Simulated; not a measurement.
The numbers below are computed, except where a source is named.
As, 33 electrons, occupied as [Ar] 3d10 4s2 4p3. Level of theory: Dirac Kohn-Sham, PBE, spin-unpolarised, spherical densities, finite nucleus; open shells fill j = l - 1/2 first; Fermi nuclear charge, rms radius 4.0968 fm (a radial shooting solver on a logarithmic mesh with Libxc functionals).

Normalised radial functions P(r) = r R(r) (large component), r in bohr:

r,3p3/2,3d3/2
0.003481,0.0048,0.0000
0.004606,0.0082,0.0001
0.006046,0.0137,0.0001
0.007936,0.0228,0.0003
0.0105,0.0381,0.0006
0.01378,0.0619,0.0013
0.01824,0.1003,0.0028
0.02394,0.1567,0.0058
0.03167,0.2404,0.0123
0.04157,0.3502,0.0249
0.05456,0.4837,0.0490
0.07219,0.6253,0.0948
0.09476,0.7222,0.1722
0.1254,0.7062,0.3004
0.1646,0.4996,0.4814
0.216,0.0691,0.7107
0.2858,-0.5356,0.9587
0.3752,-1.0849,1.1450
0.4964,-1.3662,1.2032
0.6516,-1.2574,1.0968
0.8552,-0.8836,0.8646
1.132,-0.4586,0.5745
1.485,-0.1756,0.3230
1.965,-0.0438,0.1433
2.58,-0.0070,0.0495
3.413,-0.0005,0.0115
4.48,0.0000,0.0018
5.88,0.0000,0.0002
7.78,0.0000,0.0000

3p3/2: eigenvalue -131.87 eV, 1 radial node at r = 0.224 bohr, <r> = 0.621 bohr, 90 % of the charge inside 0.952 bohr. 3d3/2: eigenvalue -40.939 eV, 0 radial nodes, <r> = 0.676 bohr, 90 % of the charge inside 1.13 bohr.

The calculation behind this took 0.15 s (wall time) on one thread (processor not recorded).
